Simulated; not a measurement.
All-electron atom: Bk80+ in [Ne] 3s2 3p5 (the NIST ground configuration). All-electron calculation, scalar-relativistic Kohn-Sham, r2SCAN, spin-polarised, spherical densities, finite nucleus; open shells are filled with parallel spins first (spin-orbit coupling, left out, can overturn this in heavy ions); meta-GGA in the generalised Kohn-Sham scheme; Fermi nuclear charge, rms radius 5.82 fm (estimated from 0.836 A^(1/3) + 0.57 fm). Program: a radial shooting solver on a logarithmic mesh with Libxc functionals.

Unscreened Slater integrals over Kohn-Sham orbitals (hartree). They are taken over the spin-up orbitals.

\begin{tabular}{lr}
integral & value \\ \hline
F0(3p,3p) & 6.8293 \\
F2(3p,3p) & 3.3886 \\
F0(3p,3s) & 6.8845 \\
G1(3p,3s) & 4.4758 \\
F0(3p,2p) & 9.0556 \\
F2(3p,2p) & 2.3513 \\
G0(3p,2p) & 0.95957 \\
G2(3p,2p) & 1.0609 \\
F0(3s,3s) & 6.9585 \\
F0(3s,2p) & 9.0626 \\
G1(3s,2p) & 0.97740 \\
F0(2p,2p) & 18.447 \\
F2(2p,2p) & 8.6488 \\
\end{tabular}

Derived for the open shells (J is the average intra-shell exchange parameter used in DFT+U). 3p: J = F2/5 = 0.6777 hartree.

Cost: the run behind this took 0.13 s (wall time) on one thread (processor not recorded).
